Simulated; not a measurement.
Reactions of AlBFH3OS, SMILES `[OH][AlH][S]BF`.

Gas-phase electronic energies from the program, PBE0-D4/def2-TZVP geometries. CCSD(T)/CBS is the MP2 limit (def2-TZVPP, def2-QZVPP) plus CCSD(T) − MP2 in def2-TZVPP, frozen cores. This one scheme is used for every species, atoms too. Open shells (•) are unrestricted, without spin–orbit coupling. Spin–orbit coupling would lower the free atoms: a little for Al, B, F, O, S. def2 core potentials past Kr. For Ge, I outer-core shells are correlated without core-valence functions, so the limit isn't a true one: a few kJ/mol of doubt a bond, and 10 to 20 or more in all where bonds break to atoms. Scalar relativity is left out up to krypton. Each species was taken in one conformer, which may not be the lowest. Close contacts that the SMILES don't draw, and that count in the energies: F···Al 2.04 Å in `[OH][AlH][S]BF`.

| reaction | HF/CBS(def2) (kJ/mol) |
| --- | --- |
| `[OH][AlH][S]BF` → Al• + B• + F• + 3 H• + O• + S• | 2216 |
| `[OH][AlH][S]BF` + `C[NH][GeH3]` → `C[N]([GeH3])BF` + `[OH][AlH][SH]` | -71 |
| `[OH][AlH][S]BF` + `FC1C=N1` → `FBC1(F)C=N1` + `[OH][AlH][SH]` | 61 |
| `[OH][AlH][S]BF` + `[F][AlH2]` → `F[BH][AlH][F]` + `[OH][AlH][SH]` | 117 |
| `[OH][AlH][S]BF` + NH₃ → `[NH2][AlH][OH]` + `FBS` | 12 |
| `[OH][AlH][S]BF` + HI → `[OH][AlH][I]` + `FBS` | -56 |
| `[OH][AlH][S]BF` + H₂S → `[OH][AlH][SH]` + `FBS` | -5 |
| `[OH][AlH][S]BF` + `C[SiH](O)S` → `C[Si](O)(S)BF` + `[OH][AlH][SH]` | 114 |
| `[OH][AlH][S]BF` + `O[SiH2]O` → `O[SiH2]OBF` + `[OH][AlH][SH]` | -92 |
| `[OH][AlH][S]BF` + H₂ → `[OH][AlH2]` + `FBS` | 74 |

Q: Give the CCSD(T)/CBS values in the same order. (Estimate.)

A: Computed: 3002, -54, 79, 137, 37, -31, 14, 127, -53, 113 kJ/mol.

Largest T1 diagnostic: 0.018, for Al•.

Wall-clock times of runs on species here (2 to 12 atoms): PBE0-D4/def2-TZVPP single point (20 runs), 0.05 to 4.5 s each on 2 to 4 threads, plus one NVIDIA H100 GPU for one of the runs; PBE0-D4/def2-TZVP vibrational analysis (19 runs), 0.15 s to 2.9 min each on 2 to 4 threads. They ran on various AMD EPYC, Arm Neoverse and Intel Xeon processors (where recorded). Some hosts and some GPUs were shared, and the program was a development build.
